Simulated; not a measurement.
All-electron atom: neutral iodine in [Kr] 4d10 5s2 5p5 (the NIST ground configuration). Method: Dirac Kohn-Sham, exchange-only B88, spin-unpolarised, spherical densities, point nucleus; open shells fill j = l - 1/2 first; computed with a radial shooting solver on a logarithmic mesh with Libxc functionals.

Normalised radial functions P(r) = r R(r) (large component), r in bohr:

r,5p1/2,5p3/2
0.002251,0.0029,0.0012
0.003496,0.0053,0.0028
0.005385,0.0100,0.0061
0.008294,0.0191,0.0132
0.01278,0.0359,0.0274
0.01984,0.0651,0.0536
0.03056,0.1059,0.0927
0.04707,0.1437,0.1334
0.0725,0.1326,0.1337
0.1126,0.0109,0.0294
0.1734,-0.1748,-0.1523
0.2671,-0.1820,-0.1876
0.4114,0.1358,0.0992
0.6388,0.3348,0.3269
0.9839,-0.0689,-0.0160
1.516,-0.6125,-0.5575
2.334,-0.6808,-0.6784
3.625,-0.3659,-0.3971
5.583,-0.1035,-0.1256
8.6,-0.0129,-0.0185

5p1/2: eigenvalue -6.827 eV, 3 radial nodes at r = 0.116, 0.353, 0.936 bohr, <r> = 2.42 bohr, 90 % of the charge inside 3.67 bohr. 5p3/2: eigenvalue -5.840 eV, 3 radial nodes at r = 0.121, 0.366, 0.972 bohr, <r> = 2.55 bohr, 90 % of the charge inside 3.89 bohr.

Time and hardware: the run behind this took 0.18 s of wall time on one thread of Arm Neoverse N1. The host was shared with other jobs, which can slow a run.
